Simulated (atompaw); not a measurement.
**Cutoff test, Te (Z = 52), PAW (atompaw)**

* Element: tellurium
* Generator: atompaw 4.2.0.5
* Type: PAW
* Functional: PBE
* Relativity: scalar-relativistic
* Frozen core: [Kr]
* Valence charge: 16
* Reference configuration: 4d10 5s2 5p3 (charge +1)
* Partial waves: 5s (bound): rc 2.65 bohr; 5s channel at -1.2 Ry: rc 2.65 bohr; 5p (bound): rc 2.65 bohr; 5p channel at -0.25 Ry: rc 2.65 bohr; 4d (bound): rc 1.40 bohr; 4d channel at -2.2 Ry: rc 1.40 bohr; 4f channel at 0.45 Ry: rc 2.65 bohr
* Local potential: bessel scheme, radius 2.20 bohr
* Core correction: smooth core density matched at 2.25 bohr
* Augmentation charge: sinc compensation charge, radius 2.45 bohr; PAW radius 2.65 bohr; waves and projectors: custom rrkj gramschmidtortho

The pseudo-atom Hamiltonian at the reference potential is diagonalised in spherical Bessel functions j_l(qr) that vanish at 20 bohr, with q² up to the cutoff. All-electron valence levels (Ry): 5s -1.7230, 5p -1.0057, 4d -3.7247.

Problem. How do the lowest levels (Ry) of each channel move with the cutoff, and are there ghosts?

Solution.

```json
{"cutoff (Ry)": "8", "s #1": "-1.7230", "p #1": "-1.0035", "p #2": "-0.2271", "d #1": "-0.8773", "d #2": "-0.1526", "f #1": "-0.0582", "f #2": "0.0299", "Σ f·Δε (mRy)": "28480.4"}
{"cutoff (Ry)": "12", "s #1": "-1.7230", "p #1": "-1.0056", "p #2": "-0.2274", "d #1": "-1.5214", "d #2": "-0.1861", "f #1": "-0.0584", "f #2": "0.0292", "Σ f·Δε (mRy)": "22033.9"}
{"cutoff (Ry)": "18", "s #1": "-1.7231", "p #1": "-1.0057", "p #2": "-0.2274", "d #1": "-2.4714", "d #2": "-0.2203", "f #1": "-0.0585", "f #2": "0.0290", "Σ f·Δε (mRy)": "12533.0"}
{"cutoff (Ry)": "30", "s #1": "-1.7231", "p #1": "-1.0057", "p #2": "-0.2274", "d #1": "-3.3998", "d #2": "-0.2536", "f #1": "-0.0585", "f #2": "0.0290", "Σ f·Δε (mRy)": "3249.3"}
{"cutoff (Ry)": "40", "s #1": "-1.7231", "p #1": "-1.0057", "p #2": "-0.2274", "d #1": "-3.6795", "d #2": "-0.2694", "f #1": "-0.0585", "f #2": "0.0290", "Σ f·Δε (mRy)": "451.8"}
{"cutoff (Ry)": "50", "s #1": "-1.7231", "p #1": "-1.0057", "p #2": "-0.2274", "d #1": "-3.7210", "d #2": "-0.2745", "f #1": "-0.0585", "f #2": "0.0290", "Σ f·Δε (mRy)": "37.5"}
{"cutoff (Ry)": "60", "s #1": "-1.7231", "p #1": "-1.0057", "p #2": "-0.2274", "d #1": "-3.7231", "d #2": "-0.2755", "f #1": "-0.0585", "f #2": "0.0290", "Σ f·Δε (mRy)": "16.0"}
{"cutoff (Ry)": "80", "s #1": "-1.7231", "p #1": "-1.0057", "p #2": "-0.2274", "d #1": "-3.7240", "d #2": "-0.2757", "f #1": "-0.0585", "f #2": "0.0290", "Σ f·Δε (mRy)": "7.0"}
{"cutoff (Ry)": "110", "s #1": "-1.7231", "p #1": "-1.0057", "p #2": "-0.2274", "d #1": "-3.7246", "d #2": "-0.2757", "f #1": "-0.0585", "f #2": "0.0290", "Σ f·Δε (mRy)": "1.5"}
{"cutoff (Ry)": "140", "s #1": "-1.7231", "p #1": "-1.0057", "p #2": "-0.2274", "d #1": "-3.7247", "d #2": "-0.2757", "f #1": "-0.0585", "f #2": "0.0290", "Σ f·Δε (mRy)": "0.4"}
{"cutoff (Ry)": "180", "s #1": "-1.7231", "p #1": "-1.0057", "p #2": "-0.2274", "d #1": "-3.7247", "d #2": "-0.2757", "f #1": "-0.0585", "f #2": "0.0290", "Σ f·Δε (mRy)": "0.2"}
{"cutoff (Ry)": "400", "s #1": "-1.7231", "p #1": "-1.0057", "p #2": "-0.2274", "d #1": "-3.7247", "d #2": "-0.2757", "f #1": "-0.0585", "f #2": "0.0290", "Σ f·Δε (mRy)": "0.0"}
```

Result: no extra level below or beside the all-electron valence levels (s, p, d, f tested); 10 mRy is reached at 80 Ry and 1 mRy at 140 Ry.

Time and hardware: the atompaw run behind this took 1.5 s (wall time) on one thread (processor not recorded).
